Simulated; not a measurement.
Zr4+, configuration [Ar] 3d9 4s2 4p6 5s1 (not the ground configuration).

All-electron calculation, scalar-relativistic Kohn-Sham, LDA (Slater exchange, Perdew-Zunger correlation), spin-polarised, spherical densities, finite nucleus; open shells are filled with parallel spins first (spin-orbit coupling, left out, can overturn this in heavy ions); Fermi nuclear charge, rms radius 4.2694 fm. Program: a radial shooting solver on a logarithmic mesh with Libxc functionals.

Energy parts (hartree):
| part | energy |
|---|---|
| total | -3584.53554 |
| kinetic | 3685.04636 |
| electron-nucleus | -8550.88123 |
| Hartree | 1388.63795 |
| exchange-correlation | -107.33862 |

Orbitals (lengths in bohr, moments of r in powers of bohr; r(90%) holds 90 % of the orbital's charge):
1s up: occ. 1; eigenvalue (hartree) -656.8394; r(90%) 0.0664; <r^4> 8.908e-06; <r> 0.03711
1s down: occ. 1; eigenvalue (hartree) -656.8361; r(90%) 0.0664; <r^4> 8.908e-06; <r> 0.03711
2s up: occ. 1; eigenvalue (hartree) -93.50727; r(90%) 0.251; <r^4> 0.001679; <r> 0.1628
2s down: occ. 1; eigenvalue (hartree) -93.45121; r(90%) 0.251; <r^4> 0.001677; <r> 0.1628
2p up: occ. 3; eigenvalue (hartree) -83.75265; r(90%) 0.231; <r^4> 0.001203; <r> 0.1418
2p down: occ. 3; eigenvalue (hartree) -83.70894; r(90%) 0.231; <r^4> 0.001202; <r> 0.1418
3s up: occ. 1; eigenvalue (hartree) -17.39232; r(90%) 0.673; <r^4> 0.08740; <r> 0.4553
3s down: occ. 1; eigenvalue (hartree) -17.32193; r(90%) 0.674; <r^4> 0.08775; <r> 0.4556
3p up: occ. 3; eigenvalue (hartree) -14.21327; r(90%) 0.691; <r^4> 0.09668; <r> 0.4572
3p down: occ. 3; eigenvalue (hartree) -14.14303; r(90%) 0.692; <r^4> 0.09719; <r> 0.4577
3d up: occ. 5; eigenvalue (hartree) -9.01450; r(90%) 0.707; <r^4> 0.1071; <r> 0.4420
3d down: occ. 4; eigenvalue (hartree) -8.93797; r(90%) 0.709; <r^4> 0.1084; <r> 0.4429
4s up: occ. 1; eigenvalue (hartree) -3.89923; r(90%) 1.66; <r^4> 3.272; <r> 1.147
4s down: occ. 1; eigenvalue (hartree) -3.88148; r(90%) 1.66; <r^4> 3.267; <r> 1.147
4p up: occ. 3; eigenvalue (hartree) -3.02062; r(90%) 1.84; <r^4> 4.913; <r> 1.256
4p down: occ. 3; eigenvalue (hartree) -3.00319; r(90%) 1.84; <r^4> 4.866; <r> 1.255
4d up: occ. 0; eigenvalue (hartree) -1.74553; r(90%) 2.39; <r^4> 13.60; <r> 1.577
4d down: occ. 0; eigenvalue (hartree) -1.72264; r(90%) 2.36; <r^4> 13.08; <r> 1.564
5s up: occ. 1; eigenvalue (hartree) -1.37816; r(90%) 3.63; <r^4> 76.04; <r> 2.575
5s down: occ. 0; eigenvalue (hartree) -1.32999; r(90%) 3.65; <r^4> 77.27; <r> 2.577
5p up: occ. 0; eigenvalue (hartree) -1.13112; r(90%) 4.07; <r^4> 119.5; <r> 2.877
5p down: occ. 0; eigenvalue (hartree) -1.08365; r(90%) 4.13; <r^4> 125.6; <r> 2.903

The highest occupied level is 5s up at -37.502 eV. The configuration is held as typed, so some empty levels lie below it. The spin density at the nucleus is 24.26 e/bohr^3 (1s -0.07, 2s -2.24, 3s 1.57, 4s 0.44, 5s 24.57).

Cost: the run behind this took 0.19 s on one thread (processor not recorded).
